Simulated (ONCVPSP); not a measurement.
**Building the ONCV potential for Fm (Z = 100) (PBE, scalar-relativistic).**

* Element: fermium
* Generator: ONCVPSP 4.0.1
* Type: optimised norm-conserving Vanderbilt (ONCV)
* Functional: PBE
* Relativity: scalar-relativistic
* Frozen core: [Xe] 4f14 5d10
* Valence charge: 22
* Reference configuration: 5f11.5 6s2 6p6 6d0.5 7s2
* Partial waves: 6s+7s: rc 2.20 bohr, ncon 4, nbas 7, qcut 5.2 1/bohr, 2 projectors; 6p: rc 1.75 bohr, ncon 4, nbas 7, qcut 5.9 1/bohr, 2 projectors, debl 3.7 Ha; 6d: rc 4.00 bohr, ncon 4, nbas 8, qcut 3.9 1/bohr, 2 projectors, debl 0.7 Ha; 5f: rc 0.95 bohr, ncon 3, nbas 6, qcut 12.5 1/bohr, 2 projectors, debl 0.6 Ha
* Local potential: polynomial inside 0.90 bohr (lpopt 2, dvloc0 1 Ha)
* Core correction: polynomial model core, fcfact 0.65

- Cutoffs needed: 81 Ha and 181 Ha (the cutoffs (Ha) at which the residual kinetic energy of the hardest occupied pseudo-wave falls to 1 and 0.1 mHa per electron)
- Ghost test: ghosts flagged at negative energy: s at -72.0 eV; GHOST(+) flagged for d at 37.5 eV, p at 109.3 eV; a true bound ghost makes a file unfit for plane-wave use
- Configuration tests: 4 of 4 tests not solved or not reliable
- rms error of d²Exc/dni dnj: 3.48 mHa without and 1.32 mHa with the model core

The ONCVPSP run behind this took 6.5 s on one thread (processor not recorded).
